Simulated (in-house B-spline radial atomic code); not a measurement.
Inner levels of flerovium as electrons are removed. A shift is the extra binding of the orbital against the neutral atom ([Rn] 5f14 6d10 7s2 7p1/2(2)). The density at the nucleus is averaged over the nuclear charge. Computed with a radial B-spline atomic code at the basis-set limit: Dirac-Hartree-Fock, jj configuration that fills j = l - 1/2 first, finite nuclei.

For ions that NIST doesn't list, the configuration is carried over from the isoelectronic series.

A number in brackets counts the electrons of a j subshell.

```
  ion                    configuration  shift of 3p3/2 (eV)  shift of 4p3/2 (eV)  shift of 3d3/2 (eV)  radius of 3p3/2 (bohr)  radius of 4p3/2 (bohr)  radius of 3d3/2 (bohr)  Σ<r²> (bohr²)  change of density at nucleus (bohr⁻³)
Fl58+      [Kr] 4d10 4f5/2(6) 4f7/2(4)              2699.01              2486.82              2728.55                 0.11891                  0.2506                 0.10138         2.0349                                -142343
Fl59+      [Kr] 4d10 4f5/2(6) 4f7/2(3)              2812.31              2578.52              2845.18                 0.11883                 0.24965                 0.10133         1.9571                                -138572
Fl60+      [Kr] 4d10 4f5/2(6) 4f7/2(2)                    ?                    ?                    ?                       ?                       ?                       ?              ?                                      ?
Fl61+      [Kr] 4d10 4f5/2(6) 4f7/2(1)              3042.59              2764.21              3082.49                 0.11867                 0.24777                 0.10124         1.8072                                -130757
Fl62+               [Kr] 4d10 4f5/2(6)                    ?                    ?                    ?                       ?                       ?                       ?              ?                                      ?
Fl63+               [Kr] 4d10 4f5/2(5)              3281.05              2954.81              3323.34                 0.11851                 0.24585                 0.10108         1.6661                                -122282
Fl64+               [Kr] 4d10 4f5/2(4)               3403.8              3052.17              3444.78                 0.11842                 0.24487                 0.10098         1.5989                                -117755
Fl65+               [Kr] 4d10 4f5/2(3)               3527.8              3150.29              3567.47                 0.11834                 0.24389                 0.10087         1.5333                                -113131
Fl66+               [Kr] 4d10 4f5/2(2)              3653.06              3249.17              3691.42                 0.11825                 0.24291                 0.10076         1.4693                                -108408
Fl67+               [Kr] 4d10 4f5/2(1)              3779.56               3348.8               3816.6                 0.11815                 0.24194                 0.10064         1.4067                                -103587
Fl68+                        [Kr] 4d10               3907.3              3449.19              3943.03                 0.11806                 0.24097                 0.10053         1.3455                               -98670.2
Fl69+           [Kr] 4d3/2(4) 4d5/2(5)              4026.07               3540.4              4066.32                 0.11794                  0.2402                 0.10042         1.2729                               -92497.8
Fl70+           [Kr] 4d3/2(4) 4d5/2(4)               4145.7              3632.15              4190.55                 0.11783                 0.23944                 0.10031         1.2014                                 -86239
Fl71+           [Kr] 4d3/2(4) 4d5/2(3)              4266.16              3724.45              4315.72                 0.11771                 0.23868                 0.10021          1.131                               -79893.7
Fl72+           [Kr] 4d3/2(4) 4d5/2(2)              4387.48               3817.3              4441.81                 0.11758                 0.23793                  0.1001         1.0618                               -73459.4
Fl73+           [Kr] 4d3/2(4) 4d5/2(1)              4509.64              3910.69              4568.84                 0.11746                 0.23718                0.099986         0.9936                               -66938.5
Fl74+                    [Kr] 4d3/2(4)              4632.63              4004.63              4696.79                 0.11734                 0.23644                0.099873        0.92652                               -60330.7
Fl75+                    [Kr] 4d3/2(3)               4760.5              4104.73               4825.8                 0.11721                 0.23561                0.099879        0.86435                               -52755.6
Fl76+                    [Kr] 4d3/2(2)              4889.25              4205.41              4955.74                 0.11709                 0.23479                0.099769        0.80317                               -45082.5
Fl77+                    [Kr] 4d3/2(1)              5018.86              4306.68              5086.61                 0.11696                 0.23398                0.099658        0.74295                               -37309.1
Fl78+                [Ar] 3d10 4s2 4p6              5149.36              4408.53              5218.39                 0.11683                 0.23317                0.099545        0.68367                               -29435.4
Fl79+  [Ar] 3d10 4s2 4p1/2(2) 4p3/2(3)                    ?                    ?                    ?                       ?                       ?                       ?              ?                                      ?
Fl80+  [Ar] 3d10 4s2 4p1/2(2) 4p3/2(2)              5395.16              4608.72              5476.41                 0.11673                 0.23158                0.099332         0.5557                               -11072.3
```

Question: Fill in the row of Fl60+.

Answer: shift of 3p3/2 (eV): 2926.84; shift of 4p3/2 (eV): 2670.98; shift of 3d3/2 (eV): 2963.16; radius of 3p3/2 (bohr): 0.11875; radius of 4p3/2 (bohr): 0.24871; radius of 3d3/2 (bohr): 0.10129; Σ<r²> (bohr²): 1.8812; change of density at nucleus (bohr⁻³): -134711.

Question: Fill in the row of Fl62+.

Answer: shift of 3p3/2 (eV): 3159.55; shift of 4p3/2 (eV): 2858.2; shift of 3d3/2 (eV): 3203.15; radius of 3p3/2 (bohr): 0.11859; radius of 4p3/2 (bohr): 0.24684; radius of 3d3/2 (bohr): 0.10119; Σ<r²> (bohr²): 1.7349; change of density at nucleus (bohr⁻³): -126710.

Question: Fill in the row of Fl79+.

Answer: shift of 3p3/2 (eV): 5271.93; shift of 4p3/2 (eV): 4508.39; shift of 3d3/2 (eV): 5347.03; radius of 3p3/2 (bohr): 0.11683; radius of 4p3/2 (bohr): 0.23232; radius of 3d3/2 (bohr): 0.099439; Σ<r²> (bohr²): 0.61929; change of density at nucleus (bohr⁻³): -20303.3.

Cost: 24 timed runs behind this took 0.32 to 1.9 s of wall time each (median 0.49 s), on one thread (processor not recorded).
